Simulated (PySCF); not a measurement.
These are M06-2X/def2-TZVP // B3LYP-D3(BJ)/def2-TZVP (PySCF) values and carry that method's errors.

```python
import json, numpy as np
from pyscf import gto, dft
from fastk import lowrank_exchange
atoms = """
B     -0.415225    -0.087937     0.017510
O      0.909987    -0.349995     0.048944
H     -0.813344     1.027384    -0.158582
H     -1.149018    -1.014242     0.172305
H      1.467599     0.424788    -0.080176
"""
def scf(charge, spin, dm0=None):
    mol = gto.M(atom=atoms, basis='def2-tzvp', ecp={}, charge=charge, spin=spin, verbose=4, max_memory=3360)
    mf = dft.KS(mol, xc='m062x').density_fit(auxbasis="def2-universal-jkfit")
    mf.grids.level = 4
    mf.conv_tol = 1e-8
    mf.max_cycle = 60
    mf.kernel(dm0)
    if not mf.converged:
        mf = mf.newton().run(mf.mo_coeff, mf.mo_occ).undo_soscf()
    return mf
mf = scf(0, 0)
lowrank_exchange(mf)  # same exchange matrices as the stock routine, built faster for response steps
e, occ = np.ravel(mf.mo_energy), np.ravel(mf.mo_occ)
ev = 27.211386245988
occupied, empty = np.sort(e[occ > 0]) * ev, np.sort(e[occ == 0]) * ev
print("highest occupied levels (eV):", np.round(occupied[-6:], 3))
print("lowest empty levels (eV):", np.round(empty[:6], 3))
res = dict(converged=bool(mf.converged), energy=mf.e_tot, dispersion=float(mf.get_dispersion()) if mf.do_disp() else 0.0, nlc=bool(mf.do_nlc()), nao=mf.mol.nao, cycles=mf.cycles,
           occupied=occupied[-8:].tolist(), empty=empty[:8].tolist(), dipole=mf.dip_moment().tolist(), s2=float(mf.spin_square()[0]),
           mulliken=mf.mulliken_pop(verbose=3)[1].tolist(), meta_lowdin=mf.mulliken_meta(verbose=3)[1].tolist())
mf.grids = dft.gen_grid.Grids(mf.mol).set(level=2).build()  # coarser grid for the response steps
for singlet, n in ((True, 6), (False, 3)):
    td = mf.TDA(); td.singlet = singlet; td.nstates = n; td.conv_tol = 1e-4; td.kernel(); td.analyze(verbose=3)
    res["singlets" if singlet else "triplets"] = dict(e=(td.e * ev).tolist(), converged=np.ravel(td.converged).tolist(), f=td.oscillator_strength().tolist() if singlet else None)
dm = mf.make_rdm1()
res["vertical"] = []
for charge, spin in [(1, 1)]:
    ion = scf(charge, spin, np.array([dm / 2, dm / 2]) if dm.ndim == 2 else dm.sum(0))
    res["vertical"].append(dict(charge=charge, spin=spin, energy=ion.e_tot, converged=bool(ion.converged), s2=float(ion.spin_square()[0]), homo=float(np.ravel(ion.mo_energy)[np.ravel(ion.mo_occ) > 0].max() * ev)))
json.dump(res, open("result.json", "w"))
```

Output (fastk is a local helper that only speeds up exchange builds; the second block of atomic charges is the meta-Löwdin one):

```
nuclear repulsion = 30.3613101722116
number of shells = 34
number of NR pGTOs = 116
number of NR cGTOs = 80
basis = def2-tzvp
ecp = {}

******** <class 'pyscf.df.df_jk.DFRKS'> ********
method = DFRKS
initial guess = minao
damping factor = 0
level_shift factor = 0
DIIS = <class 'pyscf.scf.diis.CDIIS'>
diis_start_cycle = 1
diis_space = 8
diis_damp = 0
SCF conv_tol = 1e-08
SCF conv_tol_grad = None
SCF max_cycles = 60
direct_scf = False
XC library pyscf.dft.libxc version 7.1.2
    S. Lehtola, C. Steigemann, M. J. T. Oliveira, and M. A. L. Marques,  SoftwareX 7, 1–5 (2018)
XC functionals = m062x
    Y. Zhao and D. G. Truhlar,  Theor. Chem. Acc. 120, 215 (2008)
    Y. Zhao and D. G. Truhlar,  Theor. Chem. Acc. 120, 215 (2008)
radial grids:
    Treutler-Ahlrichs [JCP 102, 346 (1995); DOI:10.1063/1.469408] (M4) radial grids

becke partition: Becke, JCP 88, 2547 (1988); DOI:10.1063/1.454033
grids dens level: 4
symmetrized grids: False
small_rho_cutoff = 0
Initial guess from minao.
tot grids = 103488
******** <class 'pyscf.df.df.DF'> ********
auxbasis = def2-universal-jkfit
init E= -101.915806425997
  HOMO = -0.358578140095169  LUMO = -0.0550775436693556  gap/eV = 8.25867
cycle= 1 E= -101.852799010428  delta_E= 0.063  |g|= 0.536  |ddm|= 1.44
  HOMO = -0.320937119531163  LUMO = 0.0332925214116138  gap/eV = 9.63908
cycle= 2 E= -101.829135959297  delta_E= 0.0237  |g|= 0.679  |ddm|= 0.558
  HOMO = -0.374714562697971  LUMO = 0.0185877307640752  gap/eV = 10.70230
cycle= 3 E= -101.906334330197  delta_E= -0.0772  |g|= 0.0341  |ddm|= 0.311
  HOMO = -0.378458792638888  LUMO = 0.0171581679781951  gap/eV = 10.76529
cycle= 4 E= -101.906594185598  delta_E= -0.00026  |g|= 0.00835  |ddm|= 0.0276
  HOMO = -0.377601177991686  LUMO = 0.01839319246778  gap/eV = 10.77556
cycle= 5 E= -101.906611856927  delta_E= -1.77e-05  |g|= 0.00144  |ddm|= 0.00758
  HOMO = -0.377875430708258  LUMO = 0.0181061612385669  gap/eV = 10.77521
cycle= 6 E= -101.906612461737  delta_E= -6.05e-07  |g|= 0.000374  |ddm|= 0.00216
  HOMO = -0.377816221577024  LUMO = 0.0181712882527805  gap/eV = 10.77537
cycle= 7 E= -101.906612503825  delta_E= -4.21e-08  |g|= 5.12e-05  |ddm|= 0.000357
  HOMO = -0.377827005154458  LUMO = 0.0181669989837587  gap/eV = 10.77555
cycle= 8 E= -101.906612505397  delta_E= -1.57e-09  |g|= 1.45e-05  |ddm|= 0.000111
  HOMO = -0.377826198785719  LUMO = 0.0181685705838142  gap/eV = 10.77557
Extra cycle  E= -101.906612505437  delta_E= -4.01e-11  |g|= 1.31e-05  |ddm|= 1.78e-05
converged SCF energy = -101.906612505437
highest occupied levels (eV): [-31.569 -17.884 -14.698 -12.997 -12.32  -10.281]
lowest empty levels (eV): [0.494 1.403 2.692 3.208 4.262 4.932]
Dipole moment(X, Y, Z, Debye):  0.67385,  1.41847, -0.23358
 ** Mulliken atomic charges  **
charge of    0B =      0.08838
charge of    1O =     -0.41776
charge of    2H =     -0.00942
charge of    3H =      0.00034
charge of    4H =      0.33846
 ** Mulliken atomic charges  **
charge of    0B =      0.15120
charge of    1O =     -0.48810
charge of    2H =     -0.01861
charge of    3H =     -0.00101
charge of    4H =      0.35652
tot grids = 38536

******** <class 'pyscf.tdscf.rks.TDA'> for <class 'pyscf.df.df_jk.DFRKS'> ********
nstates = 6 singlet
deg_eia_thresh = 1.000e-03
wfnsym = None
conv_tol = 0.0001
eigh lindep = 1e-12
eigh level_shift = 0
eigh max_cycle = 100

Excitation energies (eV)
[ 6.47305725  8.40556177  9.16339329  9.62653095  9.78685133 10.09147047]

** Singlet excitation energies and oscillator strengths **
Excited State   1:      6.47306 eV    191.54 nm  f=0.0000
Excited State   2:      8.40556 eV    147.50 nm  f=0.0042
Excited State   3:      9.16339 eV    135.30 nm  f=0.0234
Excited State   4:      9.62653 eV    128.79 nm  f=0.0470
Excited State   5:      9.78685 eV    126.68 nm  f=0.1279
Excited State   6:     10.09147 eV    122.86 nm  f=0.0461

******** <class 'pyscf.tdscf.rks.TDA'> for <class 'pyscf.df.df_jk.DFRKS'> ********
nstates = 3 triplet
deg_eia_thresh = 1.000e-03
wfnsym = None
conv_tol = 0.0001
eigh lindep = 1e-12
eigh level_shift = 0
eigh max_cycle = 100

Excitation energies (eV)
[5.98031888 7.62644214 8.14709804]

** Triplet excitation energies and oscillator strengths **
Excited State   1:      5.98032 eV    207.32 nm  f=0.0000
Excited State   2:      7.62644 eV    162.57 nm  f=0.0000
Excited State   3:      8.14710 eV    152.18 nm  f=0.0000

nuclear repulsion = 30.3613101722116
number of shells = 34
number of NR pGTOs = 116
number of NR cGTOs = 80
basis = def2-tzvp
ecp = {}

******** <class 'pyscf.df.df_jk.DFUKS'> ********
method = DFUKS
initial guess = minao
damping factor = 0
level_shift factor = 0
DIIS = <class 'pyscf.scf.diis.CDIIS'>
diis_start_cycle = 1
diis_space = 8
diis_damp = 0
SCF conv_tol = 1e-08
SCF conv_tol_grad = None
SCF max_cycles = 60
direct_scf = False
number electrons alpha = 8  beta = 7
XC library pyscf.dft.libxc version 7.1.2
    S. Lehtola, C. Steigemann, M. J. T. Oliveira, and M. A. L. Marques,  SoftwareX 7, 1–5 (2018)
XC functionals = m062x
    Y. Zhao and D. G. Truhlar,  Theor. Chem. Acc. 120, 215 (2008)
    Y. Zhao and D. G. Truhlar,  Theor. Chem. Acc. 120, 215 (2008)
radial grids:
    Treutler-Ahlrichs [JCP 102, 346 (1995); DOI:10.1063/1.469408] (M4) radial grids

becke partition: Becke, JCP 88, 2547 (1988); DOI:10.1063/1.454033
grids dens level: 4
symmetrized grids: False
small_rho_cutoff = 0
tot grids = 103488
******** <class 'pyscf.df.df.DF'> ********
auxbasis = def2-universal-jkfit
init E= -101.906612505437
  alpha nocc = 8  HOMO = -0.37782603504731  LUMO = 0.0181685504146465
  beta  nocc = 7  HOMO = -0.45275957145482  LUMO = -0.37782603504731

WARN: HOMO -0.37782603504731 >= LUMO -0.37782603504731

cycle= 1 E= -101.435108322665  delta_E= 0.472  |g|= 0.199  |ddm|= 0.421
  alpha nocc = 8  HOMO = -0.784198787061968  LUMO = -0.31620794527079
  beta  nocc = 7  HOMO = -0.799762712645426  LUMO = -0.566366730881189
  HOMO = -0.784198787062  LUMO = -0.566366730881  gap/eV = 5.92751
cycle= 2 E= -101.460937342058  delta_E= -0.0258  |g|= 0.108  |ddm|= 0.281
  alpha nocc = 8  HOMO = -0.742733309675312  LUMO = -0.270156117854928
  beta  nocc = 7  HOMO = -0.748761577205974  LUMO = -0.516866197986932
  HOMO = -0.742733309675  LUMO = -0.516866197987  gap/eV = 6.14616
cycle= 3 E= -101.464989357664  delta_E= -0.00405  |g|= 0.0391  |ddm|= 0.0663
  alpha nocc = 8  HOMO = -0.740862147486634  LUMO = -0.264199619846817
  beta  nocc = 7  HOMO = -0.757122723066961  LUMO = -0.508512219854811
  HOMO = -0.740862147487  LUMO = -0.508512219855  gap/eV = 6.32256
cycle= 4 E= -101.465400111714  delta_E= -0.000411  |g|= 0.0243  |ddm|= 0.0273
  alpha nocc = 8  HOMO = -0.740832637031318  LUMO = -0.265499535299643
  beta  nocc = 7  HOMO = -0.752584132683645  LUMO = -0.506403724326329
  HOMO = -0.740832637031  LUMO = -0.506403724326  gap/eV = 6.37914
cycle= 5 E= -101.465689315727  delta_E= -0.000289  |g|= 0.00482  |ddm|= 0.015
  alpha nocc = 8  HOMO = -0.741470015369025  LUMO = -0.265742549126337
  beta  nocc = 7  HOMO = -0.752941021410741  LUMO = -0.50585638944326
  HOMO = -0.741470015369  LUMO = -0.505856389443  gap/eV = 6.41137
cycle= 6 E= -101.465726228642  delta_E= -3.69e-05  |g|= 0.00264  |ddm|= 0.00648
  alpha nocc = 8  HOMO = -0.741596969781025  LUMO = -0.265874609599567
  beta  nocc = 7  HOMO = -0.753514858045163  LUMO = -0.505715059417284
  HOMO = -0.741596969781  LUMO = -0.505715059417  gap/eV = 6.41867
cycle= 7 E= -101.465741837563  delta_E= -1.56e-05  |g|= 0.00108  |ddm|= 0.00495
  alpha nocc = 8  HOMO = -0.741448234622787  LUMO = -0.265849557278656
  beta  nocc = 7  HOMO = -0.753722897158601  LUMO = -0.505638897463978
  HOMO = -0.741448234623  LUMO = -0.505638897464  gap/eV = 6.41670
cycle= 8 E= -101.465746071855  delta_E= -4.23e-06  |g|= 0.000322  |ddm|= 0.00346
  alpha nocc = 8  HOMO = -0.741379015396561  LUMO = -0.265779956451826
  beta  nocc = 7  HOMO = -0.753760775404541  LUMO = -0.505611228614704
  HOMO = -0.741379015397  LUMO = -0.505611228615  gap/eV = 6.41557
cycle= 9 E= -101.465746356973  delta_E= -2.85e-07  |g|= 0.000121  |ddm|= 0.000878
  alpha nocc = 8  HOMO = -0.741367175697995  LUMO = -0.26575906201619
  beta  nocc = 7  HOMO = -0.753805149386462  LUMO = -0.505609212100165
  HOMO = -0.741367175698  LUMO = -0.5056092121  gap/eV = 6.41530
cycle= 10 E= -101.465746383434  delta_E= -2.65e-08  |g|= 3.56e-05  |ddm|= 0.000238
  alpha nocc = 8  HOMO = -0.741365800052595  LUMO = -0.265753262582631
  beta  nocc = 7  HOMO = -0.753827305990854  LUMO = -0.505608399177049
  HOMO = -0.741365800053  LUMO = -0.505608399177  gap/eV = 6.41529
cycle= 11 E= -101.465746387721  delta_E= -4.29e-09  |g|= 1.08e-05  |ddm|= 9.68e-05
  alpha nocc = 8  HOMO = -0.741365287965145  LUMO = -0.265752481650438
  beta  nocc = 7  HOMO = -0.753831347425459  LUMO = -0.505608586436857
  HOMO = -0.741365287965  LUMO = -0.505608586437  gap/eV = 6.41527
Extra cycle  E= -101.465746387974  delta_E= -2.53e-10  |g|= 6.09e-06  |ddm|= 1.43e-05
converged SCF energy = -101.465746387974  <S^2> = 0.75817033  2S+1 = 2.0081537
```

Cost: roughly 80 core-seconds.
